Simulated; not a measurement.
All-electron atom: the selenium ion Se3+ in [Ar] 3d10 4s2 4p1. All-electron calculation, scalar-relativistic Kohn-Sham, AM05, spin-polarised, spherical densities, finite nucleus; open shells are filled with parallel spins first; Fermi nuclear charge, rms radius 4.14 fm. Program: a radial shooting solver on a logarithmic mesh with Libxc functionals.

Radial electron density D(r) = 4 pi r^2 rho(r):

```
   r/bohr * D(r) (the largest magnitude, 49.4, reaches the edge; | marks zero)
 0.001921 |*
   0.0022 | *
 0.002501 | *
 0.002865 |  *
 0.003256 |   *
 0.003731 |    *
  0.00424 |     *
 0.004858 |      *
 0.005521 |        *
 0.006326 |          *
  0.00719 |            *
 0.008237 |               *
 0.009437 |                  *
  0.01073 |                      *
  0.01229 |                          *
  0.01397 |                             *
    0.016 |                                  *
  0.01819 |                                     *
  0.02083 |                                         *
  0.02368 |                                           *
  0.02713 |                                             *
  0.03083 |                                              *
  0.03533 |                                             *
  0.04015 |                                            *
    0.046 |                                         *
   0.0527 |                                       *
   0.0599 |                                     *
  0.06862 |                                     *
  0.07799 |                                       *
  0.08936 |                                           *
   0.1016 |                                               *
   0.1164 |                                                    *
   0.1322 |                                                      *
   0.1515 |                                                     *
   0.1722 |                                                  *
   0.1973 |                                           *
    0.226 |                                    *
   0.2569 |                               *
   0.2943 |                            *
   0.3345 |                             *
   0.3832 |                                 *
   0.4356 |                                   *
    0.499 |                                   *
   0.5672 |                                *
   0.6498 |                          *
   0.7385 |                    *
   0.8461 |             *
   0.9616 |         *
    1.102 |     *
    1.262 |    *
    1.435 |   *
    1.644 |  *
    1.868 | *
     2.14 |*
    2.432 |*
    2.787 *
    3.167 *
    3.629 *
    4.124 *
    4.725 *
     5.37 *
```

D(r) has 3 maxima, at r = 0.0308, 0.139, 0.472 bohr, and minima at 0.0644, 0.299 bohr, inside which lie 2.07, 11.03 electrons.

Run time: the calculation behind this took 0.16 s of wall time on one thread of Arm Neoverse V2. The host was shared with other jobs, which can slow a run.
